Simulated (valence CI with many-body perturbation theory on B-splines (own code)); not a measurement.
**Cf25+: E2, M1 decay**

Method: relativistic CI+MBPT: five valence electrons over a frozen Dirac-Fock core [Xe] 4f14, a basis of 7 s, 7 p, 8 d, 6 f, 4 g, 1 h functions for each j, with the one-electron correlation potential Σ1, the two-electron term Σ2, the three-electron term Σ3, Breit, model QED; selected CI, second order for the rest (own B-spline code, finite nucleus).

No measured levels were compared; by estimate terms of the open shell hold to 2 to 4 % of their energy, and close levels can change places. Only levels of the ground parity were solved; by the run's estimate the other parity begins above the list, which can be wrong where configurations are misplaced.

Lines 51 to 100 of 120 in falling wavelength, among levels below 553660 cm⁻¹, chosen from the decays that carry over 1 % of a level's rate. Wavelengths and rates use the calculated energies, so an error of 5000 cm⁻¹ moves a line at 781.2 Å by 3.9 % and its rate by three times that or more. Electric multipoles are in the length gauge, E1 and E2 with the static RPA response of the core. S is in atomic units (e²a₀⁴ for E2 and M2, e²a₀⁶ for E3), for M1 in squared Bohr magnetons. Weak lines are less certain than strong ones. Lines between different terms over intervals too small for the method are left out, as are lines whose strength nearly cancels. The highest levels of a list are the least certain.

Levels are named by their leading jj configuration (3d3/2^4 stands for four electrons in 3d with j = 3/2), which in mixed levels can hold well under half, so a name can repeat and another be missing. Letters in brackets count levels of one name in rising energy.

```
λ vac (Å)                        Upper                        Lower  Type   A (s⁻¹)  S (a.u.)
    789.2  (5d3/2^2 5d5/2^3) J=1/2 [a]  (5d3/2^3 5d5/2^2) J=3/2 [a]    M1  3.61e+04  1.31e+00
    788.5    (5d3/2 5d5/2^4) J=7/2 [a]  (5d3/2^2 5d5/2^3) J=5/2 [b]    M1  1.42e+04  2.07e+00
    781.3        (5d3/2 5d5/2^4) J=9/2  (5d3/2^2 5d5/2^3) J=7/2 [b]    M1  8.31e+03  1.47e+00
    781.2     (5d3/2^2 5d5/2^3) J=13/2     (5d3/2^3 5d5/2^2) J=11/2    M1  6.13e+03  1.52e+00
    779.5    (5d3/2 5d5/2^4) J=5/2 [a]  (5d3/2^2 5d5/2^3) J=7/2 [a]    M1  1.94e+04  2.05e+00
    779.4  (5d3/2^3 5d5/2^2) J=3/2 [a]        (5d3/2^4 5d5/2) J=5/2    M1  4.11e+04  2.89e+00
    764.5  (5d3/2^2 5d5/2^3) J=3/2 [b]      (5d3/2^3 5d5/2^2) J=1/2    M1  3.44e+03  2.28e-01
    762.7        (5d3/2 5d5/2^4) J=9/2  (5d3/2^2 5d5/2^3) J=9/2 [b]    M1  2.45e+04  4.03e+00
    759.5    (5d3/2 5d5/2^4) J=3/2 [a]  (5d3/2^2 5d5/2^3) J=5/2 [b]    M1  1.27e+04  8.24e-01
    757.8  (5d3/2^2 5d5/2^3) J=3/2 [a]  (5d3/2^3 5d5/2^2) J=3/2 [a]    M1  3.69e+04  2.38e+00
    753.0  (5d3/2^2 5d5/2^3) J=7/2 [b]  (5d3/2^3 5d5/2^2) J=5/2 [b]    M1  7.94e+02  1.01e-01
    750.6    (5d3/2 5d5/2^4) J=3/2 [a]  (5d3/2^2 5d5/2^3) J=3/2 [a]    M1  4.34e+04  2.72e+00
    748.9  (5d3/2^2 5d5/2^3) J=5/2 [b]  (5d3/2^3 5d5/2^2) J=3/2 [a]    M1  6.20e+03  5.79e-01
    740.6  (5d3/2^2 5d5/2^3) J=5/2 [c]  (5d3/2^3 5d5/2^2) J=5/2 [b]    M1  1.27e+03  1.15e-01
    738.0       (5d3/2 5d5/2^4) J=11/2     (5d3/2^2 5d5/2^3) J=13/2    M1  9.62e+03  1.72e+00
    737.4  (5d3/2^2 5d5/2^3) J=9/2 [b]      (5d3/2^3 5d5/2^2) J=9/2    M1  3.02e+04  4.48e+00
    733.6  (5d3/2^2 5d5/2^3) J=5/2 [b]  (5d3/2^3 5d5/2^2) J=7/2 [a]    M1  1.39e+04  1.22e+00
    731.9  (5d3/2^2 5d5/2^3) J=3/2 [b]  (5d3/2^3 5d5/2^2) J=5/2 [b]    M1  9.94e+03  5.78e-01
    722.1    (5d3/2 5d5/2^4) J=3/2 [a]  (5d3/2^2 5d5/2^3) J=1/2 [a]    M1  3.29e+04  1.84e+00
    720.8  (5d3/2^2 5d5/2^3) J=7/2 [b]      (5d3/2^3 5d5/2^2) J=9/2    M1  8.61e+03  9.57e-01
    718.3    (5d3/2 5d5/2^4) J=7/2 [a]  (5d3/2^2 5d5/2^3) J=9/2 [a]    M1  2.92e+04  3.21e+00
    717.8      (5d3/2^3 5d5/2^2) J=9/2        (5d3/2^4 5d5/2) J=5/2    E2  3.14e+01  5.33e-02
    711.0  (5d3/2^2 5d5/2^3) J=7/2 [c]  (5d3/2^3 5d5/2^2) J=7/2 [b]    M1  1.15e+04  1.22e+00
    708.5  (5d3/2^2 5d5/2^3) J=7/2 [a]  (5d3/2^3 5d5/2^2) J=5/2 [a]    M1  1.06e+04  1.12e+00
    706.5  (5d3/2^2 5d5/2^3) J=1/2 [b]      (5d3/2^3 5d5/2^2) J=1/2    M1  1.80e+04  4.69e-01
    696.6  (5d3/2^2 5d5/2^3) J=9/2 [b]     (5d3/2^3 5d5/2^2) J=11/2    M1  9.85e+03  1.23e+00
    689.5    (5d3/2 5d5/2^4) J=5/2 [a]  (5d3/2^2 5d5/2^3) J=5/2 [a]    M1  9.73e+04  7.09e+00
    688.5  (5d3/2^3 5d5/2^2) J=5/2 [b]        (5d3/2^4 5d5/2) J=5/2    M1  6.49e+02  4.71e-02
    688.5  (5d3/2^3 5d5/2^2) J=5/2 [b]        (5d3/2^4 5d5/2) J=5/2    E2  1.63e+02  1.36e-01
    687.6       (5d3/2 5d5/2^4) J=11/2  (5d3/2^2 5d5/2^3) J=9/2 [a]    M1  1.27e+04  1.84e+00
    686.0    (5d3/2 5d5/2^4) J=7/2 [a]  (5d3/2^2 5d5/2^3) J=7/2 [a]    M1  2.54e+04  2.44e+00
    675.7       (5d3/2 5d5/2^4) J=11/2     (5d3/2^2 5d5/2^3) J=11/2    M1  4.12e+04  5.65e+00
    669.3  (5d3/2^2 5d5/2^3) J=9/2 [b]  (5d3/2^3 5d5/2^2) J=7/2 [a]    M1  8.81e+03  9.79e-01
    668.2  (5d3/2^2 5d5/2^3) J=7/2 [c]  (5d3/2^3 5d5/2^2) J=5/2 [b]    M1  5.51e+03  4.87e-01
    663.4  (5d3/2^2 5d5/2^3) J=3/2 [c]  (5d3/2^3 5d5/2^2) J=3/2 [b]    M1  7.11e+03  3.08e-01
    661.9      (5d3/2^3 5d5/2^2) J=1/2        (5d3/2^4 5d5/2) J=5/2    E2  8.86e+01  2.01e-02
    658.1  (5d3/2^2 5d5/2^3) J=5/2 [c]  (5d3/2^3 5d5/2^2) J=3/2 [a]    M1  8.45e+03  5.36e-01
    655.7    (5d3/2 5d5/2^4) J=5/2 [b]  (5d3/2^2 5d5/2^3) J=5/2 [b]    M1  2.02e+04  1.27e+00
    655.6  (5d3/2^2 5d5/2^3) J=7/2 [b]  (5d3/2^3 5d5/2^2) J=7/2 [a]    M1  5.64e+02  4.71e-02
    651.2  (5d3/2^2 5d5/2^3) J=3/2 [b]  (5d3/2^3 5d5/2^2) J=3/2 [a]    M1  6.98e+03  2.86e-01
    648.3  (5d3/2^3 5d5/2^2) J=7/2 [b]        (5d3/2^4 5d5/2) J=5/2    M1  8.16e+02  6.59e-02
    646.2  (5d3/2^2 5d5/2^3) J=5/2 [c]  (5d3/2^3 5d5/2^2) J=7/2 [a]    M1  1.98e+04  1.19e+00
    642.8  (5d3/2^2 5d5/2^3) J=7/2 [c]      (5d3/2^3 5d5/2^2) J=9/2    M1  1.15e+04  9.08e-01
    638.6        (5d3/2 5d5/2^4) J=9/2  (5d3/2^2 5d5/2^3) J=9/2 [a]    M1  9.80e+02  9.46e-02
    638.4  (5d3/2^2 5d5/2^3) J=9/2 [c]  (5d3/2^3 5d5/2^2) J=7/2 [b]    M1  1.20e+04  1.16e+00
    630.9  (5d3/2^2 5d5/2^3) J=3/2 [a]  (5d3/2^3 5d5/2^2) J=5/2 [a]    M1  2.39e+04  8.91e-01
    630.5  (5d3/2^2 5d5/2^3) J=5/2 [d]  (5d3/2^3 5d5/2^2) J=3/2 [b]    M1  1.13e+04  6.31e-01
    628.3        (5d3/2 5d5/2^4) J=9/2     (5d3/2^2 5d5/2^3) J=11/2    M1  8.81e+03  8.10e-01
    615.4    (5d3/2 5d5/2^4) J=7/2 [a]  (5d3/2^2 5d5/2^3) J=5/2 [a]    M1  3.72e+03  2.57e-01
    612.9        (5d3/2 5d5/2^4) J=9/2  (5d3/2^2 5d5/2^3) J=7/2 [a]    M1  1.30e+04  1.11e+00
```

The run behind this needed 6.6 min on one thread of Arm Neoverse V1. The host was shared, so the time is rough.
